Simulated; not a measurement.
A nudged elastic band was laid between two geometries of CH₄NSe (7 atoms, charge -1, multiplicity 1).

All numbers below come from an electronic-structure code, RKS PBE0-D4/def2-SVP.

```yaml
movable_images: 7
climbing_image: yes
spring: 5.0 eV/Å²
optimiser: quadratic models (default)
start_path: through a guess of the saddle point
force_threshold: 0.03 eV/Å
iteration_limit: 60
end_points: relaxed
```

Image 0:

```xyz
7
Properties=species:S:1:pos:R:3
N -0.710 0.317 -0.657
C 0.492 0.175 0.176
Se 0.542 -1.416 1.327
H -1.485 0.234 0.009
H -0.785 -0.583 -1.141
H 0.580 1.091 0.789
H 1.367 0.180 -0.502
```

Image 8:

```xyz
7
Properties=species:S:1:pos:R:3
N -0.253 0.140 -0.566
C 0.548 0.478 0.687
Se 1.160 -1.340 1.143
H -0.694 0.953 -1.025
H -0.944 -0.666 -0.462
H -0.266 0.711 1.414
H 0.449 -0.276 -1.190
```

(1) Which bonds break or form, and what moves?

(2) What energy profile does the band end with?

(3) What is the geometry of the highest image?

Results:

(1) Bonds broken: C2–H7. Bonds formed: N1–H7.

(2) The forces met the threshold. The highest image is number 7 of 0 to 8, 336.4 kJ/mol above the first end and 24.5 kJ/mol above the last; the last end lies 311.9 kJ/mol above the first. The profile has 2 maxima (images 2, 7) with wells between them (image 4): this band takes more than one step, which may be the mechanism or a detour left from its start path. Neighbouring images differ by up to 2.4 eV, so the band resolves the path poorly. A vibrational analysis at the climbing image gives one clearly imaginary mode, 335i cm⁻¹: a first-order saddle point. The orbitals stay closed-shell, which can raise the energy where a bond breaks towards radicals; this wasn't checked here. Limits of this set-up: an anion without diffuse functions, the dipole of an ion depends on the origin.

| image | path coordinate (Å) | energy (kJ/mol) | C2–H7 (Å) | N1–H7 (Å) |
| --- | --- | --- | --- | --- |
| 0 | 0.00 | 0.0 | 1.11 | 2.09 |
| 1 | 0.91 | 38.4 | 1.08 | 1.99 |
| 2 | 1.81 | 267.9 | 1.11 | 1.75 |
| 3 | 2.72 | 243.4 | 1.88 | 1.06 |
| 4 | 3.62 | 240.2 | 2.05 | 1.05 |
| 5 | 4.53 | 250.7 | 2.16 | 1.03 |
| 6 | 5.43 | 295.2 | 2.55 | 1.02 |
| 7 | 6.34 | 336.4 | 2.29 | 1.02 |
| 8 | 6.87 | 311.9 | 2.03 | 1.03 |

(3) 
```xyz
7
Properties=species:S:1:pos:R:3
N -0.354 0.186 -0.706
C 0.782 0.466 0.913
Se 1.090 -1.412 1.236
H -0.882 0.881 -1.247
H -0.921 -0.633 -0.461
H -0.139 0.688 1.519
H 0.423 -0.176 -1.254
```

The run took 10 min on 1 thread of Intel(R) Xeon(R) 6975P-C (Granite Rapids), with other jobs on the host, peak memory 0.18 GiB.
